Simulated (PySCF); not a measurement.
**Question.** Give a GFN2-xTB geometry of `[SiH3]C/C=C\CCCl`.

**Answer.** 
Z-matrix in Å and degrees, rows numbered from 1:
```
Si
C   1  1.9133
C   2  1.4882  1  111.39
C   3  1.3264  2  127.13  1    87.65
C   4  1.4996  3  126.28  2    -0.29
C   5  1.5236  4  109.55  3  -115.93
Cl  6  1.7854  5  110.77  4   178.02
H   1  1.4635  2  109.16  3    50.11
H   1  1.4634  2  109.46  3   -69.83
H   1  1.4638  2  108.29  3   170.18
H   2  1.0902  1  108.96  3  -120.51
H   2  1.0896  1  109.16  3   122.85
H   3  1.0826  2  114.73  1   -90.95
H   4  1.0823  3  119.14  2  -179.54
H   5  1.0895  4  110.98  3     4.68
H   5  1.0939  4  109.83  3   124.45
H   6  1.0901  5  111.47  4   -63.20
H   6  1.0902  5  111.06  4    59.42
```

The 4 C–C bonds span 1.326 Å (C3=C4, drawn double) to 1.524 Å (C5–C6, drawn single), a spread of 0.198 Å. Of the pairs four or more bonds apart, H12···H15 is among the closest relative to their van der Waals radii: 2.15 Å, 90 % of the sum of Bondi's values. Si1 (SiH3 silicon) is tetrahedral (angles from 108.3° to 110.3°).

Computed geometry: GFN2-xTB, gas phase.

Point group: C1 (no symmetry element, even within 0.4 Å). Stationary, but not proved a minimum. One conformer, not necessarily the lowest (Si1–C2–C3–C4 88°, C3–C4–C5–C6 -116°, C4–C5–C6–Cl7 178°).

Cost: the TDDFT PBE0/def2-SVPD run behind this (18 atoms in its input) needed 1.7 min (wall time) on one thread of Arm Neoverse N1, with a peak memory of 0.91 GiB. The host was shared with other jobs.
